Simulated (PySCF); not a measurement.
A side-by-side comparison of computed properties.

First species: C6H10O.
SMILES: `C#C[C@H](C)COC`

Second species: C4HF2N.
Numbering: `[N:1]#[C:2][CH:3]1[C:4]([F:5])=[C:6]1[F:7]` (hydrogens: H8 on C3)

Levels: B3LYP/def2-SVPD for dipole moment, HOMO energy, LUMO energy, HOMO–LUMO gap, static isotropic polarisability and electronic spatial extent ⟨r²⟩ about the centre of nuclear charge; TDDFT B3LYP/def2-SVPD for lowest singlet excitation; TDA B3LYP/def2-SVPD for lowest triplet excitation (Tamm–Dancoff); GFN2-xTB for rotational constant A and rotational constant C. Geometries: GFN2-xTB. Each species is one conformer at its optimised geometry, gas phase, non-relativistic unless stated; the electronic structure was computed with PySCF and density fitting.

The conformers computed, where there is a choice (atom-mapped SMILES and torsion angles):
- `[CH:1]#[C:2][C@H:3]([CH3:4])[CH2:5][O:6][CH3:7]`: C2–C3–C5–O6 -172°, C3–C5–O6–C7 -179°

(1) Which has the higher rotational constant C?

(2) Which of the two has the higher T1 energy, and by how much?

(3) Which has the higher ⟨r²⟩?

(4) Which has the higher HOMO–LUMO gap?

(5) Which of the two has the higher rotational constant A, and by how much?

(6) Which has the higher S1 energy?

(7) Which has the higher dipole moment?

(8) Which of the two has the higher LUMO energy, and by how much?

Results:

(1) The second: 1.431 GHz against 1.169 GHz, a difference of 0.262 GHz.

(2) The first: 5.57 eV against 4.95 eV, a difference of 0.62 eV.

(3) The first: 1026 bohr² against 738 bohr², a difference of 288 bohr².

(4) The first: 7.81 eV against 7.57 eV, a difference of 0.24 eV.

(5) The first: 5.659 GHz against 3.417 GHz, a difference of 2.242 GHz.

(6) The first: 6.72 eV against 6.39 eV, a difference of 0.33 eV.

(7) The second: 3.33 D against 1.05 D, a difference of 2.28 D.

(8) The first: 0.43 eV against -0.78 eV, a difference of 1.21 eV.

On the first: The principal polarisabilities are 62.6, 72.1 and 97.9 au; their mean is the isotropic value. The vertical singlet–triplet gap S1 − T1 is 1.15 eV (TDDFT singlet less Tamm–Dancoff triplet).

On the second: The dipole matches unit charges of opposite sign 0.69 Å apart (1 e·Å = 4.8032 D).

Timing: of two timed runs behind this (TDDFT B3LYP/def2-SVPD; inputs of 8 to 17 atoms), the shorter needed 19 s of wall time and the longer 39 s, on one thread of Intel Xeon Platinum 8259CL (where recorded). Some hosts were shared, so the times are rough.
